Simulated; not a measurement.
Reactions of H7NSeSi2 (`N[SiH]([SiH3])[SeH]`).

Gas-phase electronic energies from the program, PBE0-D4/def2-TZVP geometries. CCSD(T)/CBS adds triple-zeta CCSD(T) − MP2 to the extrapolated MP2 energy (def2 sets, frozen cores). This one scheme is used for every species. For Se outer-core shells are correlated without core-valence functions, which leaves a few kJ/mol of doubt a bond. Scalar relativity is left out up to krypton. One conformer a species, not always the lowest.

**Question.** Order these by ΔE at CCSD(T)/CBS, lowest first. (Best estimate.)
A. `N[SiH]([SiH3])[SeH]` + `FBS` → `N[SiH]([SiH3])S` + `FB[SeH]`
B. `N[SiH]([SiH3])[SeH]` + `OPO` → `OP(O)[SeH]` + `N[SiH2][SiH3]`
C. `N[SiH]([SiH3])[SeH]` + acetonitrile → `N#CC[SiH3]` + `N[SiH2][SeH]`

**Answer.** C (+0.02 eV), A (+0.11 eV), B (+0.47 eV).

Largest T1 diagnostic: 0.014, for `FBS`.

Wall times of runs on species here: PBE0-D4/def2-TZVP vibrational analysis (9 runs), 12 s to 3.9 min each. They ran on 2 to 4 threads of various AMD EPYC, Arm Neoverse and Intel Xeon processors (where recorded). Some shared hosts; development build.
